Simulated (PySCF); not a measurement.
Ranking problems on computed properties.

Each SMILES stands for a single optimised conformer of the isolated species, non-relativistic unless stated. Electronic properties by PySCF.

Dipoles, sizes and rotational constants follow the conformer. The torsions of the flexible species, by atom-mapped SMILES:
- `[CH3:1][CH2:2][Si@H:3]1[C:4](=[O:5])[CH:6]=[C:7]1[CH2:8][C:9]#[N:10]`: C1–C2–Si3–C4 -31°, C6–C7–C8–C9 132°
- `[CH2:1]=[N:2][Si@@:3]([Cl:4])([C:5]#[C:6][CH3:7])[CH2:8][CH2:9][CH3:10]`: C1–N2–Si3–Cl4 -125°, N2–Si3–C8–C9 -47°, Si3–C8–C9–C10 -62°
- `[CH3:1][CH2:2][Si@@H:3]([SiH3:4])[SiH2:5][SiH2:6][C:7]#[N:8]`: C1–C2–Si3–Si4 -179°, C2–Si3–Si5–Si6 -39°, Si3–Si5–Si6–C7 -25°
- `[N:1]#[C:2][CH2:3][C:4]1([Si@H:5]([F:6])[NH:7][SiH3:8])[CH2:9][CH2:10]1`: C2–C3–C4–Si5 -61°, C3–C4–Si5–F6 -168°, C4–Si5–N7–Si8 159°
- `[O:1]=[CH:2]/[CH:3]=[C:4](\[O:5][SiH3:6])[O:7][CH:8]([F:9])[F:10]`: O1–C2–C3–C4 -179°, C3–C4–O5–Si6 -177°, C3–C4–O7–C8 -8°, C4–O7–C8–F9 -167°
- `[CH2:1]=[N:2][SiH2:3][Si:4]([CH3:5])([SiH3:6])[SiH3:7]`: C1–N2–Si3–Si4 -109°, N2–Si3–Si4–C5 -176°
- `[F:1][C:2]([F:3])([F:4])[CH2:5][S:6][SiH2:7][SiH2:8][SiH3:9]`: F1–C2–C5–S6 69°, C2–C5–S6–Si7 -78°, C5–S6–Si7–Si8 -156°, S6–Si7–Si8–Si9 51°
- `[CH3:1][c:2]1[c:3]([F:4])[cH:5][n:6][n:7]1[SiH2:8][CH2:9][SiH3:10]`: N6–N7–Si8–C9 39°, N7–Si8–C9–Si10 59°
- `[CH2:1]=[C:2]1[O:3][Si@@H:4]([PH2+:5])[C@@H:6]1[CH3:7]`: H–P5–Si4–O3 -101°, H–P5–Si4–O3 164°

The conformers of `CN[Si@@H]1C[SiH2][SiH2][SiH2]1` aren't listed.

Question: Rank by dipole moment, highest first (PBE0/pcSseg-1 at GFN2-xTB geometries).
A. `CC[Si@@H]([SiH3])[SiH2][SiH2]C#N`
B. `C=N[Si@@](Cl)(C#CC)CCC`
C. `N#CCC1([Si@H](F)N[SiH3])CC1`
D. `O=C/C=C(\O[SiH3])OC(F)F`
E. `CC[Si@H]1C(=O)C=C1CC#N`
F. `C=N[SiH2][Si](C)([SiH3])[SiH3]`
G. `FC(F)(F)CS[SiH2][SiH2][SiH3]`

Answer: D (4.54 D), B (3.84 D), A (3.18 D), C (2.80 D), G (2.51 D), E (2.33 D), F (1.29 D).

Q: Give the two extremes of that set in atomic units.

A: `C=N[SiH2][Si](C)([SiH3])[SiH3]`: 0.51 au; `O=C/C=C(\O[SiH3])OC(F)F`: 1.79 au.

Question: Rank by HOMO energy, lowest first (PBE0/pcSseg-1 at GFN2-xTB geometries).
A. `N#CCC1([Si@H](F)N[SiH3])CC1`
B. `C(C)[Si@@H]1C(CC#N)=CC1=O`
C. `[SiH2]([Si@H]([SiH3])CC)[SiH2]C#N`
D. `CN[Si@@H]1C[SiH2][SiH2][SiH2]1`
E. `C(C[Si@@](Cl)(N=C)C#CC)C`
F. `O=C/C=C(\O[SiH3])OC(F)F`

Answer: C (-8.28 eV), A (-7.64 eV), F (-7.24 eV), E (-7.10 eV), B (-6.79 eV), D (-6.45 eV).

Q: Give the two extremes of that set in hartree.

A: `CC[Si@@H]([SiH3])[SiH2][SiH2]C#N`: -0.304 Eh; `CN[Si@@H]1C[SiH2][SiH2][SiH2]1`: -0.237 Eh.

Question: Rank by smallest rotational constant, highest first (GFN2-xTB).
A. `C([Si@H]([SiH2][SiH2]C#N)[SiH3])C`
B. `n1n([SiH2]C[SiH3])c(c(c1)F)C`
C. `C=C1O[Si@@H]([PH2+])[C@@H]1C` [radical]
D. `CC[Si@H]1C(=O)C=C1CC#N`
E. `FC(F)(F)CS[SiH2][SiH2][SiH3]`

Answer: C (1.103 GHz), D (0.678 GHz), A (0.601 GHz), B (0.520 GHz), E (0.299 GHz).

Question: Rank by HOMO–LUMO gap, highest first (PBE0/pcSseg-1 at GFN2-xTB geometries).
A. `C=N[Si@@](Cl)(C#CC)CCC`
B. `O=C/C=C(\O[SiH3])OC(F)F`
C. `Cc1c(F)cnn1[SiH2]C[SiH3]`
D. `C(C1[Si@H](C(C=1)=O)CC)C#N`
E. `S(CC(F)(F)F)[SiH2][SiH2][SiH3]`
F. `N#CCC1([Si@H](F)N[SiH3])CC1`
G. `CN[Si@@H]1C[SiH2][SiH2][SiH2]1`

Answer: F (7.79 eV), C (6.76 eV), E (6.41 eV), A (6.07 eV), B (5.90 eV), G (5.49 eV), D (4.88 eV).

Q: By how much do the two ends of that ranking differ?

A: By 2.91 eV, between `N#CCC1([Si@H](F)N[SiH3])CC1` and `CC[Si@H]1C(=O)C=C1CC#N`.

Timing: 10 timed runs behind this (inputs of 16 to 22 atoms) took 40 s to 2 min of wall time each (median 88 s), on one thread of various Arm Neoverse processors. The hosts were shared, so the times are rough.
